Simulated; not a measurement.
Program: an electronic-structure code. Geometries: PBE0-D4/def2-TZVP. ΔE: electronic, gas phase. CBS: MP2 limit from def2 TZ/QZ plus the TZ coupled-cluster correction, frozen cores. Functionals use def2-TZVPP. B3LYP here is the variant with VWN-RPA as its local correlation; programs differ in this. One conformer a species, not always the lowest. Close contacts that the SMILES don't draw, and that count in the energies: H···Al 1.82 Å in `[AlH2][SiH2][O][AlH][SiH3]`.

`[AlH2][SiH2][O][AlH][SiH3]` + `[AlH2][SiH2]O[SiH3]` → `[AlH2][SiH]([SiH3])O[SiH3]` + `[AlH2][O][SiH2][AlH2]`  (formal exchange of groups at the Si–Al bond)

CCSD(T)/CBS gives +56.4 kJ/mol.

Q: Another level gave +54.5 kJ/mol. Which?
A. r2SCAN-D4/def2-TZVPP
B. B3LYP-D4/def2-TZVPP
C. MP2/def2-TZVPP
D. PBE0/def2-TZVPP

A: C. MP2/def2-TZVPP 54.5, PBE0 66.8, B3LYP-D4 40.1, r2SCAN-D4 71.4 kJ/mol.

Largest T1 diagnostic among the species: 0.015.

The D4 term adds +9.3 kJ/mol with B3LYP and +4.3 kJ/mol with PBE0; it sums over pairs of atoms, weighted by their polarisabilities, and B3LYP, whose exchange is more repulsive, gets the larger term. In def2-TZVPP, CCSD(T) changes the Hartree–Fock value by +58.8 kJ/mol (the triples alone add +9.3 kJ/mol) and MP2 changes it by +58.4 kJ/mol.

CCSD(T)/CBS has its own doubt, a few kJ/mol and more with outer-core shells, so smaller differences from it don't rank the levels.

Wall times of runs on species here (10 to 14 atoms): PBE0-D4/def2-TZVPP single point (4 runs), 2.8 to 7 s each; CCSD(T)/def2-TZVPP single point (4 runs), 80 s to 15 min each. They ran on 2 to 4 threads of various Arm Neoverse and Intel Xeon processors (where recorded). Some hosts were shared with other jobs. The program was a development build.
